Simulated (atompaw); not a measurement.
**rubidium PAW (atompaw): all-electron and pseudo phase curves**

atompaw 4.2.0.5 input, output lines left out:

```
Rb 37
GGA-PBE scalarrelativistic loggrid 1500 logderivrange -3 5 201
5 5 3 0 0 0
5 0 0.75
5 1 0.25
0 0 0
c
c
c
c
v
c
c
v
v
c
2
3.00 2.40 2.65 2.18
y
4.35
n
n
y
0.3
y
2.2
n
custom polynom2 7 10 vanderbiltortho sinc
bessel
3.00
3.00
2.75
3.00
3.00
3.00
```

The phase is arctan(r·u′/u) with u = r·R(r), unwrapped; energies in Ry, scanned from -3 to 5 Ry. A pole is an energy at which the radial function vanishes at the test radius. The pseudo phase is shifted by a multiple of π to meet the all-electron one at the reference energy, and phase errors are pseudo minus all-electron; the curves can meet again beyond the range given. Levels narrower than the energy grid can be missing from the lists of poles.

```tsv
channel	radius (bohr)	reference energy (Ry)	poles, all-electron	poles, pseudo	unbroken range about the reference energy with phases within 0.05 rad	phase error 1 Ry above the reference energy (rad)
s	3.02	-0.18	-2.29, 2.75	2.45, 3.79	-1.8 to 0.3	-0.083
p	3.02	-0.07	-1.00, 3.77	-1.00, 1.47	below 0.6	-0.390
d	3.02	0.30	0.99	0.99	below 2.8	+0.002
```

Phases in the p channel:

```
E (Ry)  all-electron  pseudo
 -3.00         1.353   1.353
 -2.52         1.320   1.320
 -2.04         1.258   1.257
 -1.56         1.012   1.010
 -1.08        -1.490  -1.490
 -0.60        -1.744  -1.744
 -0.12        -1.857  -1.857
  0.36        -2.009  -2.014
  0.84        -2.372  -2.566
  1.32        -3.470  -4.502
  1.80        -4.250  -5.008
  2.28        -4.490  -5.598
  2.76        -4.598  -6.730
  3.24        -4.662  -7.301
  3.72        -4.708  -7.508
  4.20        -4.746  -7.610
  4.68        -4.784  -7.670
```

Cost: the atompaw run behind this took 11 s of wall time on one thread (processor not recorded).
